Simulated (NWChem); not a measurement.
```tsv
	SMILES	formula	geometry optimised at
A	CBF	CH4BF	PBE0/def2-SVP
B	[F][Cd][OH]	CdHOF	PBE0/def2-SVP
C	[SiH](P)(O)O	SiPH5O2	B3LYP/6-31G* (spherical d)
D	CNBF	CH5BFN	B3LYP/6-31G* (spherical d)
```

Problem. Rank by dipole moment, lowest first, as NWChem gives it at r2SCAN0/def2-SVP; def2 core potentials past Kr. Flexible species stand in one conformer each, which need not be the lowest.

Solution. A (1.31 D), B (2.07 D), D (2.58 D), C (3.18 D)
